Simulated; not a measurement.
Consider the isomerisation: `[BH2][In]([CH3])[SiH3]` → `B[SiH2][CH2][InH2]`.

Computed with an electronic-structure code on PBE0-D4/def2-TZVP structures; ΔE is electronic, products minus reactants. CCSD(T)/CBS adds triple-zeta CCSD(T) − MP2 to the extrapolated MP2 energy (def2 sets, frozen cores). Functionals use def2-TZVPP. B3LYP here is the variant with VWN-RPA as its local correlation; programs differ in this. Elements past krypton have def2 core potentials. For In outer-core shells are correlated without core-valence functions, which leaves a few kJ/mol of doubt a bond. Each species was taken in one conformer, which may not be the lowest.

`[BH2][In]([CH3])[SiH3]`:

Cartesian coordinates in Å:
```
B -2.201 1.284 0.390
In -0.326 0.189 -0.126
C 0.323 -0.363 -2.116
Si 1.317 -0.584 1.729
H -3.221 0.708 0.645
H -2.236 2.479 0.469
H 1.266 0.143 -2.334
H 0.508 -1.438 -2.151
H -0.408 -0.099 -2.879
H 2.724 -0.673 1.243
H 0.934 -1.948 2.201
H 1.320 0.302 2.929
```

`B[SiH2][CH2][InH2]`:

Z-matrix (Å, degrees):
```
Si
C 1 1.865
In 1 3.225 2 40.3
B 1 2.009 2 111.1 3 30.1
H 1 1.492 2 114.7 3 160.3
H 1 1.501 2 109.3 3 -79.7
H 2 1.092 1 111.2 3 121.4
H 2 1.092 1 111.1 3 -117.4
H 3 1.725 1 105.8 2 -120.2
H 3 1.727 1 122.7 2 93.3
H 4 1.211 1 119.2 2 -29.1
H 4 1.195 1 125.9 2 155.4
```

**Question.** Is it downhill or uphill in electronic energy at CCSD(T)/CBS, and by how much? (An estimate is asked.)

**Answer.** The program gave: Uphill: ΔE = +33.3 kJ/mol.

**Question.** What do these levels give: PBE0-D4, B3LYP-D4, ωB97X-V, B2PLYP, PBE, r2SCAN, PBE0, CCSD(T)/def2-TZVPP, HF/def2-QZVPP, MP2/def2-QZVPP, SCS-MP2/def2-QZVPP, HF/CBS(def2)? (Best estimate.)

**Answer.** The calculation gave: PBE0-D4 36.6, B3LYP-D4 37.8, ωB97X-V 29.4, B2PLYP 42.0, PBE 46.2, r2SCAN 35.4, PBE0 41.1, CCSD(T)/def2-TZVPP 35.4, HF/def2-QZVPP 34.1, MP2/def2-QZVPP 36.9, SCS-MP2/def2-QZVPP 35.7, HF/CBS(def2) 34.0 kJ/mol.

Largest T1 diagnostic among the species: 0.013.

From PBE to PBE0 (25 % exact exchange), in def2-TZVPP and without D4, ΔE moves by −5.2 kJ/mol. The D4 term adds −9.0 kJ/mol with B3LYP and −4.5 kJ/mol with PBE0; it sums over pairs of atoms, weighted by their polarisabilities, and B3LYP, whose exchange is more repulsive, gets the larger term.

Wall times of runs on species here (12 atoms): PBE0-D4/def2-TZVPP single point (2 runs), 2.2 to 3.1 s each; B3LYP-D4/def2-TZVPP single point (2 runs), 4.3 to 5 s each; wB97X-V/def2-TZVPP single point (2 runs), 5.5 to 7.5 s each; PBE0-D4/def2-TZVP relaxation (2 runs), 32 to 47 s each; CCSD(T)/def2-TZVPP single point (2 runs), 92 s to 2.4 min each; PBE0-D4/def2-TZVP vibrational analysis, 2.2 min. They ran on 4 threads of AMD EPYC 7B13 or Intel Xeon Platinum 8488C. The hosts were shared, and the program was a development build.
